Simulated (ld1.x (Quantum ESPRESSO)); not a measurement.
## Rn: variants of one TM potential

Base potential:

ld1.x (Quantum ESPRESSO) 7.5 input, shortened:

```
&input
   title='Rn', zed=86., rel=2, dft='PBE', iswitch=3,
   config='[Xe] 4f14 5d10 6s2 6p4.5 6d-2', rel_dist='average'
 /
 &inputp
   pseudotype=2, tm=.true., lloc=2,
   nlcc=.true.
 /
3
6S  1  0   2.00   0.00  1.40  1.40  0.0
6P  2  1   4.50   0.00  1.80  1.80  0.0
6D  3  2  -2.00  -0.05  2.00  2.00  0.0
 &test
   configts(1)='6s2 6p4.5'
 /
```

Open shells are filled in proportion to 2j + 1 (rel_dist='average').

Cutoffs, loose and tight: the cutoffs (Ry, on a coarse ladder) from which the occupation-weighted sum of valence levels, in a spherical-Bessel basis at the reference potential, stays within 10 and 1 mRy of its value at 400 Ry. They do not see the model core or the augmentation charge, which bear on the density cutoff. Test errors are all-electron minus pseudo excitation energies from the reference, over the configurations 6s2 6p6; 6s2 6p5; 6s2 6p4; 6s2 6p2; 6s1 6p6; 6s2 6p5.5; 6s2 6p3. A dash means not determined; rows that change the core or the reference have their own tests.

A true bound ghost makes a file unfit for plane-wave use even where its test errors are small: the radial tests pick states by their node count and pass the ghost by.

The default core radius of the base comes out at 1.49 bohr.

| change | outcome | cutoff, loose | cutoff, tight | bound ghosts | largest test error (meV) |
| --- | --- | --- | --- | --- | --- |
| base | generated | 70 Ry | 160 Ry | s, p3/2, p1/2 | -172 |
| core correction a·sin(br)/r model core inside 0.62 bohr | generated | 70 Ry | 160 Ry | s, p3/2, p1/2 | -171 |
| core correction a·sin(br)/r model core inside 0.72 bohr | generated | 70 Ry | 160 Ry | s, p3/2, p1/2 | -171 |
| core correction a·sin(br)/r model core inside 0.90 bohr | generated | 70 Ry | 160 Ry | s, p3/2, p1/2 | -171 |
| core correction a·sin(br)/r model core inside 1.08 bohr | generated | 70 Ry | 160 Ry | s, p3/2, p1/2 | -171 |
| core correction a·sin(br)/r model core inside 1.16 bohr | generated | 70 Ry | 160 Ry | s, p3/2, p1/2 | -171 |
| core correction a·sin(br)/r model core inside 1.38 bohr | generated | 70 Ry | 160 Ry | s, p3/2, p1/2 | -172 |
| core correction a·sin(br)/r model core inside 1.50 bohr | generated | 70 Ry | 160 Ry | s, p3/2, p1/2 | -173 |
| core correction a·sin(br)/r model core inside 1.64 bohr | generated | 70 Ry | 160 Ry | s, p3/2, p1/2 | -178 |

Problem. What comes out with this change to the base: core correction none?

Solution. outcome: generated; cutoff, loose: 70 Ry; cutoff, tight: 160 Ry; bound ghosts: s, p3/2, p1/2; largest test error (meV): -78.

Cost: 10 timed runs behind this needed 2.2 to 3.2 s of wall time each (median 2.3 s), on one thread (processor not recorded).
